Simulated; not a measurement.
```yaml
crystal:
  periodic: [false, false, false]
  atoms:
    - {symbol: C, position_ang: [-0.590629, -0.299043, 1.047167]}
    - {symbol: Si, position_ang: [-0.267229, 0.225708, -0.098804]}
    - {symbol: N, position_ang: [-0.224831, -0.650460, -0.802957]}
    - {symbol: C, position_ang: [0.738857, 0.839774, -0.064482]}
    - {symbol: N, position_ang: [1.587637, 0.467555, -0.426209]}
    - {symbol: H, position_ang: [-0.494014, 0.202929, 1.365333]}
    - {symbol: H, position_ang: [-0.065107, -0.833854, 1.232875]}
    - {symbol: H, position_ang: [-1.285692, -0.529692, 0.899402]}
    - {symbol: H, position_ang: [-0.882208, 0.806362, -0.372879]}
    - {symbol: H, position_ang: [-0.279469, -0.526154, -1.390927]}
    - {symbol: H, position_ang: [-0.334768, -1.126462, -0.770160]}
    - {symbol: H, position_ang: [0.812711, 1.486732, 0.284316]}
    - {symbol: H, position_ang: [1.223683, -0.057729, -0.731367]}
basis:
  gaussian: {orbitals: "6-31++G**"}
total_charge: 1
magnetization: {spin_polarized: true, initial_magnetization: 1}
hamiltonian: {xc: {name: HSE06}, dispersion: d3bj}
accuracy: high
```

```sh
$ dft run in.yaml --threads 4 --pin off --events-out ev --progress --plain --max-ram 10444MiB
```

It prints (some lines left out):

```
Functional definition: HSE06
2979 factors; integrals over basis functions are off by at most 3.8e-9 eV
127 factors; integrals over basis functions are off by at most 2.1e-9 eV
mean field evaluation 1: about -12872.1680 eV, gradient 1.2e2 eV
mean field evaluation 2: about -12778.0826 eV, gradient 1.7e2 eV
mean field evaluation 4: about -12916.0279 eV, gradient 2.4e1 eV
mean field evaluation 8: about -12918.3549 eV, gradient 8.6e-1 eV
mean field evaluation 16: about -12918.7521 eV, gradient 1.6e-3 eV
mean field -12918.75206826 eV, -474.7553818640 hartree, gradient 6.2e-8 eV, S^2 0.752642; 0 other end points of the search recorded, 0 dependent functions left out
reference -12918.75208017 eV, -474.7553823014 hartree; 24, 23 occupied and 123, 124 virtual orbitals, 2979 factors
Total energy: -12918.96582228 eV, -474.7632371791 hartree
```

Q: What is wrong with this run?

A: The geometry is squeezed to about two thirds of its size. Self-consistency was reached. The result belongs to that input, not to the molecule as meant.

HSE06 is defined as in plane-wave codes.
